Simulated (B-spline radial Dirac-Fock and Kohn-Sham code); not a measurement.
# Widths and yields of inner-shell holes in Am⁴⁺

System: Am⁴⁺ in the configuration 1s2 2s2 2p6 3s2 3p6 3d10 4s2 4p6 4d10 4f14 5s2 5p6 5d10 5f5 6s2 6p6.

Method: one-electron (LDA, Dirac) transition rates at Dirac-Fock energies. Computed with a radial B-spline solver.

Partial widths are in eV. Coster-Kronig decay leaves a hole in the same principal shell; its rates are the weakest part of the model, often 1.5 to 2.5 times too large and more for N holes. Holes without an open Auger channel, or with an unreliable SCF state, are not listed.

```
 hole  radiative  Auger  Coster-Kronig  total  fluorescence yield  lifetime (fs)
   1s        103   2.17              0    106               0.979        0.00624
   2s       2.90   2.29           11.5   16.7               0.173         0.0394
2p1/2       4.98   3.14           2.55   10.7               0.467         0.0617
2p3/2       4.16   4.76              0   8.92               0.466         0.0738
   3s      0.142   1.72           18.0   19.9             0.00711         0.0331
3p1/2      0.152   1.83           13.3   15.3             0.00994         0.0431
3p3/2      0.170   2.61           8.52   11.3              0.0151         0.0582
3d3/2      0.224   3.57          0.323   4.12              0.0543          0.160
3d5/2      0.206   3.84              0   4.04              0.0510          0.163
   4s    0.00874  0.492           11.0   11.5            0.000762         0.0574
4p1/2     0.0106  0.533           11.6   12.2            0.000876         0.0541
4p3/2    0.00747  0.608           8.02   8.63            0.000865         0.0763
4d3/2    0.00501  0.725           4.98   5.71            0.000876          0.115
4d5/2    0.00384  0.829           5.44   6.28            0.000612          0.105
4f5/2   0.000167  0.370              0  0.370                   ?              ?
4f7/2   0.000151  0.452              0  0.452            0.000333           1.46
```

Problem. What are the fluorescence yield and the lifetime of the 4f5/2 hole?

Solution. The yield is the radiative width over the total, 0.000452, and the lifetime is ħ/Γ = 1.78 fs.
